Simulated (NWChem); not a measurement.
System: Ga$_{2}$N$_{2}$H$_{8}$; SMILES of its parts [NH2][GaH2].[NH2][GaH2]

Here is an NWChem input.

```
start job
memory heap 200 mb stack 900 mb global 1100 mb
geometry units angstroms noautosym nocenter noautoz
  Ga     0.000000    -1.489839     0.000000
  Ga     0.000000     1.489839     0.000000
  N      1.391233     0.000000     0.000000
  H      2.006989     0.000000    -0.823358
  H      2.006989     0.000000     0.823358
  H      0.000000    -2.205905     1.406918
  H      0.000000    -2.205905    -1.406918
  N     -1.391233     0.000000     0.000000
  H     -2.006989     0.000000    -0.823358
  H     -2.006989     0.000000     0.823358
  H      0.000000     2.205905     1.406918
  H      0.000000     2.205905    -1.406918
end
basis spherical
  * library cc-pvtz
end
dft
  xc hfexch
  iterations 150
  semidirect filesize 400000000
end
property
  efieldgrad
end
task dft property
```

The geometry was optimised at PBE-D3(BJ)/def2-SVP.

Vzz is the largest principal value of the second derivative of the potential at the nucleus (NWChem prints the opposite sign); η is the asymmetry. Non-relativistic.

Atoms are numbered as in the input.

### Question
What results follow from this input? (Hartree-Fock/cc-pVTZ.) Quantities: Vzz Ga2 (a.u.); η Ga2; Vzz N8 (a.u.); η N8.

### Answer
- Vzz Ga2 (a.u.): -1.620
- η Ga2: 0.75
- Vzz N8 (a.u.): -0.539
- η N8: 0.87
